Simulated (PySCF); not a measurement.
Isomers of C4H10AsF, mass 151.998 u with the commonest isotopes. The calculation used PySCF, PBE0-D3(BJ)/def2-SVP geometry optimisation, gas phase. One conformer each, none proved a minimum here; rigid rotors.

Question: Order these by dipole moment, smallest first.
A. `[CH3:1][C:2]([CH3:3])([AsH2:4])[CH2:5][F:6]` with C1–C2–As4–H 44° and -48°, C1–C2–C5–F6 61°
B. `[CH3:1][C@H:2]([F:3])[CH2:4][CH2:5][AsH2:6]` with C1–C2–C4–C5 174°, C2–C4–C5–As6 64°, C4–C5–As6–H -86° and -178°
C. `[CH3:1][As:2]([CH3:3])[CH2:4][CH2:5][F:6]` with C1–As2–C4–C5 84°, As2–C4–C5–F6 -58°

Answer: A (0.94 D), B (1.43 D), C (1.87 D).

Question: Order these by radius of gyration √(Σ m r²/M), largest first.
A. `[CH3:1][C@H:2]([F:3])[CH2:4][CH2:5][AsH2:6]` with C1–C2–C4–C5 174°, C2–C4–C5–As6 64°, C4–C5–As6–H -86° and -178°
B. `[CH3:1][As:2]([CH3:3])[CH2:4][CH2:5][F:6]` with C1–As2–C4–C5 84°, As2–C4–C5–F6 -58°
C. `[CH3:1][C:2]([CH3:3])([AsH2:4])[CH2:5][F:6]` with C1–C2–As4–H 44° and -48°, C1–C2–C5–F6 61°

Answer: A (1.974 Å), C (1.768 Å), B (1.677 Å).

Question: Order these by out-of-plane moment Σ m c² = (Ia + Ib − Ic)/2, smallest first.
A. `[CH3:1][As:2]([CH3:3])[CH2:4][CH2:5][F:6]` with C1–As2–C4–C5 84°, As2–C4–C5–F6 -58°
B. `[CH3:1][C:2]([CH3:3])([AsH2:4])[CH2:5][F:6]` with C1–C2–As4–H 44° and -48°, C1–C2–C5–F6 61°
C. `[CH3:1][C@H:2]([F:3])[CH2:4][CH2:5][AsH2:6]` with C1–C2–C4–C5 174°, C2–C4–C5–As6 64°, C4–C5–As6–H -86° and -178°

Answer: A (35.24 u·Å²), C (49.01 u·Å²), B (57.82 u·Å²).

| SMILES | point group | Ia (u·Å²) | Ib (u·Å²) | Ic (u·Å²) | κ | μa (D) | μb (D) | μc (D) |
| --- | --- | --- | --- | --- | --- | --- | --- | --- |
| C[As](C)CCF | C1 | 125.54 | 337.03 | 392.10 | -0.85 | 0.52 | 1.47 | 1.03 |
| CC(C)([AsH2])CF | – | 133.77 | 399.41 | 417.53 | -0.96 | 0.76 | 0.42 | 0.34 |
| C[C@H](F)CC[AsH2] | C1 | 104.54 | 536.86 | 543.37 | -0.99 | 0.57 | 1.27 | 0.32 |

Cost: 3 timed runs behind this (PBE0-D3(BJ)/def2-SVP geometry optimisation; inputs of 16 atoms) took 53 s to 1.7 min of wall time each, on one thread (processor not recorded).
